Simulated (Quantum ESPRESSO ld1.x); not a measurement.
Cl10+, 7 electrons, occupied as [He] 2s2 2p3 (the NIST ground configuration). All-electron calculation, non-relativistic Kohn-Sham, PBE, spin-unpolarised, spherical densities, point nucleus. Program: ld1.x of Quantum ESPRESSO 7.5.

Normalised radial functions P(r) = r R(r), r in bohr:

```
   r/bohr * 1s, o 2p (the largest magnitude, 2.98, reaches the edge; | marks zero, & curves that meet)
 0.008693 o                  *
 0.009569 o                    *
  0.01053 o                     *
  0.01159 o                       *
  0.01287 o                         *
  0.01416 |o                          *
  0.01559 |o                            *
  0.01716 |o                              *
  0.01904 |o                                 *
  0.02096 |o                                   *
  0.02307 |o                                     *
  0.02539 | o                                       *
  0.02795 | o                                         *
  0.03102 | o                                           *
  0.03414 |  o                                            *
  0.03758 |  o                                              *
  0.04137 |   o                                               *
   0.0459 |    o                                               *
  0.05053 |    o                                                *
  0.05562 |     o                                                *
  0.06122 |      o                                               *
  0.06793 |        o                                             *
  0.07478 |         o                                           *
  0.08231 |          o                                        *
  0.09061 |            o                                    *
   0.1005 |             o                                *
   0.1107 |               o                           *
   0.1218 |                 o                     *
   0.1341 |                   o               *
   0.1488 |                     o         *
   0.1638 |                       o  *
   0.1803 |                      * o
   0.1985 |                  *       o
   0.2184 |              *            o
   0.2424 |          *                 o
   0.2668 |       *                     o
   0.2937 |     *                       o
   0.3233 |   *                        o
   0.3587 |  *                        o
   0.3949 | *                        o
   0.4347 |*                       o
   0.4784 |*                    o
   0.5309 *                  o
   0.5844 *               o
   0.6433 *            o
   0.7081 *          o
   0.7857 *       o
   0.8648 *     o
    0.952 *   o
    1.048 *  o
    1.163 * o
     1.28 *o
    1.409 &
```

1s: eigenvalue -3105.2 eV, 0 radial nodes, <r> = 0.0911 bohr, 90 % of the charge inside 0.162 bohr. 2p: eigenvalue -493.49 eV, 0 radial nodes, <r> = 0.364 bohr, 90 % of the charge inside 0.592 bohr.

The run behind this took 0.57 s on one thread (processor not recorded).
